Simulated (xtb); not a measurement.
xtb input (GFN2-xTB):

```bash
xtb mol.xyz --gfn 2 --sp --chrg 0 --uhf 2
```
mol.xyz:
```
6

C     -1.21975165    -0.09660467     0.10658521
Si     0.60074938     0.08457571    -0.13028404
H     -1.94892057     0.22509842    -0.62754448
H     -1.64689214    -0.53887639     1.00270837
H      1.29292919    -1.23491553    -0.11355452
H      1.21090211     0.94426164     0.92285586
```

Output:

```
-----------------------------------------------------------
     |                   =====================                   |
     |                           x T B                           |
     |                   =====================                   |
     |                         S. Grimme                         |
     |          Mulliken Center for Theoretical Chemistry        |
     |                    University of Bonn                     |
      -----------------------------------------------------------

   xtb is free software: you can redistribute it and/or modify it under
   the terms of the GNU Lesser General Public License as published by
   the Free Software Foundation, either version 3 of the License, or
   (at your option) any later version.

   xtb is distributed in the hope that it will be useful,
   but WITHOUT ANY WARRANTY; without even the implied warranty of
   MERCHANTABILITY or FITNESS FOR A PARTICULAR PURPOSE.  See the
   GNU Lesser General Public License for more details.

   Cite this work as:
   * C. Bannwarth, E. Caldeweyher, S. Ehlert, A. Hansen, P. Pracht,
     J. Seibert, S. Spicher, S. Grimme, WIREs Comput. Mol. Sci., 2020, 11,
     e01493. DOI: 10.1002/wcms.1493

   for GFN2-xTB:
   * C. Bannwarth, S. Ehlert and S. Grimme., J. Chem. Theory Comput., 2019,
     15, 1652-1671. DOI: 10.1021/acs.jctc.8b01176
   for GFN1-xTB:
   * S. Grimme, C. Bannwarth, P. Shushkov, J. Chem. Theory Comput., 2017,
     13, 1989-2009. DOI: 10.1021/acs.jctc.7b00118
   for GFN0-xTB:
   * P. Pracht, E. Caldeweyher, S. Ehlert, S. Grimme, ChemRxiv, 2019, preprint.
     DOI: 10.26434/chemrxiv.8326202.v1
   for GFN-FF:
   * S. Spicher and S. Grimme, Angew. Chem. Int. Ed., 2020, 59, 15665-15673.
     DOI: 10.1002/anie.202004239

   for ALPB and GBSA implicit solvation:
   * S. Ehlert, M. Stahn, S. Spicher, S. Grimme, J. Chem. Theory Comput.,
     2021, 17, 4250-4261. DOI: 10.1021/acs.jctc.1c00471

   for ddCOSMO and CPCM-X implicit solvation:
   * M. Stahn, S. Ehlert, S. Grimme, J. Phys. Chem. A,
     2023, XX, XXXX-XXXX. DOI: 10.1021/acs.jpca.3c04382

   for DFT-D4:
   * E. Caldeweyher, C. Bannwarth and S. Grimme, J. Chem. Phys., 2017,
     147, 034112. DOI: 10.1063/1.4993215
   * E. Caldeweyher, S. Ehlert, A. Hansen, H. Neugebauer, S. Spicher,
     C. Bannwarth and S. Grimme, J. Chem. Phys., 2019, 150, 154122.
     DOI: 10.1063/1.5090222
   * E. Caldeweyher, J.-M. Mewes, S. Ehlert and S. Grimme, Phys. Chem. Chem. Phys.
     2020, 22, 8499-8512. DOI: 10.1039/D0CP00502A

   for sTDA-xTB:
   * S. Grimme and C. Bannwarth, J. Chem. Phys., 2016, 145, 054103.
     DOI: 10.1063/1.4959605

   in the mass-spec context:
   * V. Asgeirsson, C. Bauer and S. Grimme, Chem. Sci., 2017, 8, 4879.
[...]

 transition dipole moment (au) for excitation:           6           7
     X       Y       Z
  -0.0027   0.0729   0.0347  total (au/Debye):    0.081   0.205
 dE (eV)             :    1.796
 oscillator strength :  0.40590E-03

 SCC (total)                   0 d,  0 h,  0 min,  0.006 sec
 SCC setup                      ...        0 min,  0.000 sec (  1.746%)
 Dispersion                     ...        0 min,  0.000 sec (  0.872%)
 classical contributions        ...        0 min,  0.000 sec (  0.330%)
 integral evaluation            ...        0 min,  0.001 sec ( 11.655%)
 iterations                     ...        0 min,  0.003 sec ( 46.788%)
 molecular gradient             ...        0 min,  0.001 sec ( 20.963%)
 printout                       ...        0 min,  0.001 sec ( 17.311%)

         :::::::::::::::::::::::::::::::::::::::::::::::::::::
         ::                     SUMMARY                     ::
         :::::::::::::::::::::::::::::::::::::::::::::::::::::
         :: total energy              -5.747189130200 Eh    ::
         :: gradient norm              0.019354596290 Eh/a0 ::
         :: HOMO-LUMO gap              3.249603613449 eV    ::
         ::.................................................::
         :: SCC energy                -5.814408160553 Eh    ::
         :: -> isotropic ES            0.005394288613 Eh    ::
         :: -> anisotropic ES          0.001083258582 Eh    ::
         :: -> anisotropic XC          0.007019650895 Eh    ::
         :: -> dispersion             -0.002390075186 Eh    ::
         :: repulsion energy           0.067219030353 Eh    ::
         :: add. restraining           0.000000000000 Eh    ::
         :: total charge              -0.000000000000 e     ::
         :::::::::::::::::::::::::::::::::::::::::::::::::::::

           -------------------------------------------------
          |                Property Printout                |
           -------------------------------------------------

    * Orbital Energies and Occupations

         #    Occupation            Energy/Eh            Energy/eV
      -------------------------------------------------------------
         1        2.0000           -0.6714019             -18.2698
         2        2.0000           -0.5465756             -14.8731
         3        2.0000           -0.4694427             -12.7742
         4        2.0000           -0.4137569             -11.2589
         5        2.0000           -0.4116594             -11.2018
         6        1.0000           -0.3361198              -9.1463
         7        1.0000           -0.2701265              -7.3505 (HOMO)
         8                         -0.1507057              -4.1009 (LUMO)
         9                         -0.1398019              -3.8042
        10                         -0.1039929              -2.8298
        11                         -0.0457854              -1.2459
        12                         -0.0234898              -0.6392
Note: The following floating-point exceptions are signalling: IEEE_DENORMAL
normal termination of xtb
        13                          0.1833490               4.9892
        14                          0.2731914               7.4339
        15                          0.4258667              11.5884
        16                          0.6028636              16.4048
        17                          0.6656412              18.1130
      -------------------------------------------------------------
                  HL-Gap            0.1194207 Eh            3.2496 eV
             Fermi-level           -0.2921529 Eh           -7.9499 eV

     #   Z          covCN         q      C6AA      α(0)
     1   6 C        2.731    -0.166    32.290     9.303
     2  14 Si       2.701     0.296   184.181    29.805
     3   1 H        0.925     0.034     2.526     2.485
     4   1 H        0.925     0.030     2.589     2.516
     5   1 H        0.910    -0.097     5.469     3.658
     6   1 H        0.910    -0.097     5.469     3.658

 Mol. C6AA /au·bohr⁶  :        720.664691
 Mol. C8AA /au·bohr⁸  :      29282.387419
 Mol. α(0) /au        :         51.426557

Wiberg/Mayer (AO) data.
largest (>0.10) Wiberg bond orders for each atom

 ---------------------------------------------------------------------------
     #   Z sym  total        # sym  WBO       # sym  WBO       # sym  WBO
 ---------------------------------------------------------------------------
     1   6 C    3.224 --     2 Si   1.109     3 H    0.991     4 H    0.984
     2  14 Si   2.879 --     1 C    1.109     6 H    0.874     5 H    0.874
     3   1 H    0.999 --     1 C    0.991
     4   1 H    0.999 --     1 C    0.984
     5   1 H    0.988 --     2 Si   0.874
     6   1 H    0.988 --     2 Si   0.874
 ---------------------------------------------------------------------------

Topologies differ in total number of bonds
Writing topology from bond orders to xtbtopo.mol

molecular dipole:
                 x           y           z       tot (Debye)
 q only:        0.041       0.115      -0.239
   full:       -0.151      -0.019       0.028       0.392
molecular quadrupole (traceless):
                xx          xy          yy          xz          yz          zz
 q only:       -0.370       0.273      -0.314      -0.553      -0.647       0.684
  q+dip:        0.520      -0.025      -0.769       0.177      -0.617       0.249
   full:        0.244       0.045      -0.534      -0.013      -0.508       0.290

           -------------------------------------------------
          | TOTAL ENERGY               -5.747189130200 Eh   |
          | GRADIENT NORM               0.019354596290 Eh/α |
          | HOMO-LUMO GAP               3.249603613449 eV   |
           -------------------------------------------------

------------------------------------------------------------------------
------------------------------------------------------------------------
 total:
 SCF:
```
